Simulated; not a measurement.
Reactions of C$_{2}$H$_{10}$B$_{2}$Si (`CB[SiH2]BC`).

Calculated with an electronic-structure code (gas phase, PBE0-D4/def2-TZVP geometries, no zero-point term in ΔE). CBS: MP2 limit from def2 TZ/QZ plus the TZ coupled-cluster correction, frozen cores. This one scheme is used for every species. DFT in def2-TZVPP. For Ge outer-core shells are correlated without core-valence functions, which leaves a few kJ/mol of doubt a bond. Scalar relativity is left out up to krypton. One conformer a species, not always the lowest.

```tsv
reaction	HF/CBS(def2) (kJ/mol)	PBE0-D4 (kJ/mol)	MP2/CBS(def2) (kJ/mol)	r2SCAN-D4 (kJ/mol)	CCSD(T)/CBS(def2) (kJ/mol)
`CB[SiH2]BC` + `S[SiH]1C[SiH2]1` → `CB[SiH]1C[SiH2]1` + `CB[SiH2]S`	5	-53	-61	-51	-50
`CB[SiH2]BC` + `CCS` → `CBSCC` + `CB[SiH3]`	-117	-112	-123	-115	-115
`CB[SiH2]BC` + CH₃SH → `CB[SiH2]SC` + `BC`	-80	-65	-82	-66	-71
`CB[SiH2]BC` + `C[SiH2][AlH][OH]` → `CB[SiH2]O` + `C[BH][AlH][SiH2]C`	69	84	88	89	84
`CB[SiH2]BC` + `[AlH3]` → `CB[SiH2][AlH2]` + `BC`	-30	-34	-30	-32	-31
`CB[SiH2]BC` + `B[S][AlH2]` → `BS[SiH2]BC` + `C[BH][AlH2]`	74	74	76	79	75
`CB[SiH2]BC` + `[SH][GeH3]` → `CB[S][GeH3]` + `CB[SiH3]`	-111	-106	-119	-108	-110
`CB[SiH2]BC` → `BB(C)C[SiH3]`	-38	-23	-39	-25	-31
`CB[SiH2]BC` + `CCS[SiH2]C` → `CBS[SiH2]C` + `CB[SiH2]CC`	-145	-141	-153	-143	-145
`CB[SiH2]BC` + NH₃ → `CB[SiH2]N` + `BC`	-76	-36	-54	-40	-47
```

Largest T1 diagnostic: 0.014, for `CB[SiH2][AlH2]`.

Wall-clock times of runs on species here: CCSD(T)/def2-TZVPP single point (26 runs), 0.85 s to 22 min each. They ran on 2 to 4 threads of various AMD EPYC, Arm Neoverse and Intel Xeon processors (where recorded), plus one NVIDIA H100 GPU for one of the runs. Some shared hosts and GPUs; development build.
